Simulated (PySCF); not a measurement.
These are PySCF with TPSSh-D3(BJ)/def2-TZVP // PBE-D3(BJ)/def2-SVP values and carry that method's errors. All species are isolated molecules in the gas phase. One relaxed conformer stands for a flexible species; it need not be the lowest. 

Reference species: [Zn(CH3)(OH)] (neutral, multiplicity 1).

The mean distance from the central atom to its bonded neighbours comes out as 1.859 Å and the coordination number is 2.

Changed species: [Zn(CH3)(N(CH3)2)] (Y = N(CH3)2; the reference has Y = OH).

Q: Give the shifts of the mean distance from the central atom to its bonded neighbours and coordination number.

A: the mean distance from the central atom to its bonded neighbours increases by 0.021 Å, to 1.880 Å; the coordination number stays essentially unchanged.
